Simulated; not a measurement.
Series CuX(C2H4): gap (eV) at several levels, gas phase, relaxed structures. Singlets are spin-restricted. Names give formal oxidation states. A dash marks a value that wasn't run or was left out as unsound. The structures are stationary points that may keep the symmetry of their start.

```
                 species    state             geometry  PBE-D4/def2-TZVP  r2SCAN-D4/def2-TZVP  r2SCAN-D4/def2-TZVPD  PBE0-D4/def2-SVP  PBE0-D4/def2-TZVP  PBE0-D4/def2-TZVPD
      Cu(C2H4)H (C2H5Cu)  singlet  r2SCAN-D4/def2-TZVP              2.67                 2.94                  2.92              4.70               4.65                4.59
   Cu(C2H4)Cl (C2H4ClCu)  singlet      PBE-D4/def2-SVP              2.94                 3.30                  3.33              4.98               5.17                5.20
  Cu(C2H4)(SH) (C2H5CuS)  singlet     PBE0-D4/def2-SVP              2.58                 2.88                     –              4.24               4.33                   –
  Cu(C2H4)(CN) (C3H4CuN)  singlet   r2SCAN-D4/def2-SVP              3.14                 3.44                  3.43              5.50               5.51                5.49
  Cu(C2H4)(OH) (C2H5CuO)  singlet     PBE0-D4/def2-SVP              3.12                 3.41                     –              4.93               5.20                   –
 Cu(C2H4)(NH2) (C2H6CuN)  singlet     PBE0-D4/def2-SVP              2.61                 2.88                  2.91              4.24               4.40                4.42
     Cu(C2H4)Me (C3H7Cu)  singlet      PBE-D4/def2-SVP              2.47                 2.70                  2.68              4.39               4.38                4.35
Cu(C2H4)(vinyl) (C4H7Cu)  singlet   r2SCAN-D4/def2-SVP              2.48                 2.72                  2.70              4.44               4.46                4.42
```

**Question.** Estimate the rows for Cu(C2H4)Br (C2H4BrCu) (singlet, PBE0-D4/def2-SVP geometry); Cu(C2H4)F (C2H4CuF) (singlet, B3LYP-D4/def2-SVP geometry); Cu(C2H4)(SiH3) (C2H7CuSi) (singlet, PBE0-D4/def2-SVP geometry).

**Answer.** 
```tsv
species	state	geometry	PBE-D4/def2-TZVP	r2SCAN-D4/def2-TZVP	r2SCAN-D4/def2-TZVPD	PBE0-D4/def2-SVP	PBE0-D4/def2-TZVP	PBE0-D4/def2-TZVPD
Cu(C2H4)Br (C2H4BrCu)	singlet	PBE0-D4/def2-SVP	2.82	3.18	3.19	4.77	4.87	4.89
Cu(C2H4)F (C2H4CuF)	singlet	B3LYP-D4/def2-SVP	3.17	3.51	3.50	5.58	5.69	5.68
Cu(C2H4)(SiH3) (C2H7CuSi)	singlet	PBE0-D4/def2-SVP	2.50	2.77	2.74	4.30	4.24	4.19
```

Over the 9 species that have every level, the mean is 2.76 at PBE-D4/def2-TZVP, 3.05 at r2SCAN-D4/def2-TZVP, 3.04 at r2SCAN-D4/def2-TZVPD, 4.77 at PBE0-D4/def2-SVP, 4.82 at PBE0-D4/def2-TZVP, 4.80 at PBE0-D4/def2-TZVPD. Orbital gaps grow with the share of exact exchange and aren't one observable across functionals.

Cost: 157 timed runs behind this (inputs of 8 to 12 atoms) needed 1.1 s to 1.7 min of wall time each (median 6 s), on 2 to 4 threads of various AMD EPYC and Arm Neoverse processors. Of these: PBE0-D4/def2-SVP single point (11 runs, 8 to 12 atoms), 1.1 to 3.1 s each on 2 to 4 threads; PBE0-D4/def2-TZVPD single point (18 runs, 8 to 12 atoms), 2 to 14 s each on 2 to 4 threads; r2SCAN-D4/def2-TZVP single point (33 runs, 8 to 12 atoms), 2.7 s to 1.7 min each on 2 to 4 threads; PBE-D4/def2-SVP relaxation (2 runs, 8 to 11 atoms), 6.5 to 13 s each on 4 threads; PBE0-D4/def2-SVP relaxation (5 runs, 8 to 11 atoms), 9 to 17 s each on 4 threads; r2SCAN-D4/def2-SVP relaxation (2 runs, 9 to 12 atoms), 15 to 38 s each on 2 to 4 threads. The times give a sense of scale, and aren't a controlled comparison. The hosts were shared, so the times are rough. The program was a development build.
